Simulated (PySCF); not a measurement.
CH5FO2Si2, SMILES O1[SiH2][Si@@](O)(F)C1. Heavy atoms are numbered as in [OH:1][Si@:2]1([F:3])[CH2:4][O:5][SiH2:6]1. Hydrogens are named by the atom that carries them.

Coordinates come from a TPSSh-D3(BJ)/def2-SVP optimisation. The structure was generated by enumeration; whether it is a known compound was not checked. Other conformers were not sampled.

Level of theory: PySCF with HF/def2-TZVP.

Atomic charges (e), one atom of each kind:

```tsv
atom	IAO	meta-Löwdin
O1 (OH)	-0.84	-0.80
Si2	1.38	1.26
F3	-0.59	-0.56
C4 (CH2)	-0.32	-0.21
O5	-0.75	-0.71
Si6 (SiH2)	0.82	0.71
H on O1	0.38	0.36
H on C4	0.14	0.11
H on Si6	-0.17	-0.13
```

Task: Give the Mayer and Wiberg (Löwdin basis) orders of the bonds. (The exact figures need the calculation; the answer reports its results.)

Result: 
| bond | Mayer | Wiberg |
|---|---|---|
| O1–Si2 | 1.09 | 1.63 |
| Si2–F3 | 0.94 | 1.58 |
| Si2–C4 | 0.95 | 1.06 |
| C4–O5 | 0.89 | 1.40 |
| Si2–Si6 | 0.98 | 0.99 |
| O5–Si6 | 1.01 | 1.42 |
